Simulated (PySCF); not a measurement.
# Contact densities in PtCp(CN)(PH3) (N#[C][Pt+]1234(<-[PH3])<-[cH]5[cH]->1[cH]->2[cH-]->3[cH]->45, C₆H₈NPPt)

Bonds: Pt1-C2, Pt1-C3, Pt1-C4, Pt1-C5, Pt1-C6, Pt1-C12, Pt1-P14, C2-C3, C2-C6, C3-C4, C4-C5, C5-C6, C12-N13. C2 carries H7; C3 carries H8; C4 carries H9; C5 carries H10; C6 carries H11; P14 carries H15, H16, H17.

Level of theory for the densities at the nuclei: PBE0/pcSseg-1 (x2c-TZVPall-2c with s functions decontracted on Pt, pcSseg-1 with s functions decontracted on P), two-component X2C with spin–orbit coupling (screened-nuclear two-electron part), no solvent, Gaussian nuclear model, PBE0-D3(BJ)/def2-SVP geometry (PySCF 2.14 with density-fitted X2C routines).

The absolute density hangs on the tight functions of the basis by several per cent; differences between compounds at one level are what counts.

Question: Mössbauer isomer shifts follow the change of the electron density at the nucleus. How does it differ from a standard at the same level?

Answer: Pt1: +7.6 bohr⁻³ against PtCl6(2-), on a total of 1805986 (Mulliken charge -0.30; without picture change the total would be 2.83 times as large).

The PySCF run behind this (17 atoms in its input) took 11 min (wall time) on one thread of Intel Xeon Platinum 8581C, with a peak memory of 2.4 GiB. The host was shared, so the time is rough.
